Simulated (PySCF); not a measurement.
A PySCF script (with the pyscf-properties extension) for the NMR shieldings of SMILES c1c(N=C)ccc(Br)c1, C₇H₆BrN, on a GFN2-xTB geometry:

```python
import basis_set_exchange as bse
import numpy as np
from pyscf import gto, dft
from pyscf.prop import nmr

atoms = """
C     2.878608   -0.338837    0.089547
N     1.927343    0.164411    0.733201
C     0.608718    0.132499    0.325739
C    -0.009212   -1.045990   -0.099237
C    -1.357758   -1.061775   -0.396331
C    -2.087988    0.109248   -0.288803
Br   -3.947839    0.093212   -0.705787
C    -1.494277    1.290932    0.127552
C    -0.153413    1.296743    0.449222
H     2.789855   -0.793109   -0.901457
H     3.865037   -0.305642    0.529714
H     0.569458   -1.955403   -0.166113
H    -1.838261   -1.975382   -0.711678
H    -2.080603    2.193168    0.210142
H     0.325916    2.203914    0.782376
"""
names = dict.fromkeys(["C", "N", "Br", "H"], "pcSseg-1")
basis = {el: gto.basis.parse(bse.get_basis(n, elements=[el], fmt="nwchem")) for el, n in names.items()}
mol = gto.M(atom=atoms, basis=basis, charge=0, verbose=0)
mf = dft.RKS(mol, xc="PBE0")
mf.grids.level = 2
mf.grids.alignment = dft.numint.BLKSIZE   # the property module wants whole blocks of grid points
mf.conv_tol = 1e-9
mf.kernel()

calc = nmr.RKS(mf)   # GIAO
C = mf.mo_coeff
Co = C[:, mf.mo_occ > 0]
resp = mf.gen_response(singlet=True, hermi=2)
def vind(x):   # induced exchange potential for any number of trial vectors
    d = np.einsum("pi,xij,qj->xpq", C, 2 * x.reshape(-1, C.shape[1], Co.shape[1]), Co, optimize=True)
    return np.einsum("xpq,pi,qj->xij", resp(d - d.transpose(0, 2, 1)), C, Co, optimize=True).ravel()
mo1, _ = nmr.rhf.solve_mo1(calc, with_cphf=vind)
sigma = calc.kernel(mo1)
for i, s in enumerate(sigma):   # ppm
    w = np.linalg.eigvalsh((s + s.T) / 2)
    print("%2d %-2s iso %8.1f  s11 %8.1f  s22 %8.1f  s33 %8.1f" % (i, mol.atom_pure_symbol(i), w.mean(), *w))
```

Task: What does it print?

Result: 
```
 0 C  iso     32.5  s11    -50.8  s22     19.0  s33    129.3
 1 N  iso   -144.5  s11   -487.1  s22   -170.0  s33    223.6
 2 C  iso     31.0  s11    -53.4  s22      3.2  s33    143.3
 3 C  iso     65.9  s11    -22.5  s22     56.8  s33    163.4
 4 C  iso     48.3  s11    -52.9  s22     44.2  s33    153.5
 5 C  iso     45.8  s11    -48.8  s22     63.7  s33    122.3
 6 Br iso   2012.3  s11   1529.7  s22   1578.5  s33   2928.6
 7 C  iso     48.5  s11    -52.8  s22     44.0  s33    154.4
 8 C  iso     55.9  s11    -38.0  s22     41.3  s33    164.6
 9 H  iso     24.0  s11     21.2  s22     23.8  s33     27.1
10 H  iso     24.3  s11     22.5  s22     24.6  s33     25.7
11 H  iso     25.0  s11     21.0  s22     25.8  s33     28.1
12 H  iso     24.0  s11     19.2  s22     23.1  s33     29.8
13 H  iso     23.9  s11     19.2  s22     22.9  s33     29.7
14 H  iso     24.3  s11     20.7  s22     24.5  s33     27.7
```

These numbers come from an equivalent density-fitted implementation of the same equations, which agrees with the script to about 0.01 ppm for H and up to a few tenths of a ppm for heavy atoms, so last digits may differ.

Relativistic effects, spin–orbit coupling among them, are left out; they matter for Br and for the light atoms bonded to it.

Size and cost of the density-fitted run: 207 basis functions, 35 s wall time on 1 thread of an Arm Neoverse V2, shared host; peak memory 1 GiB.
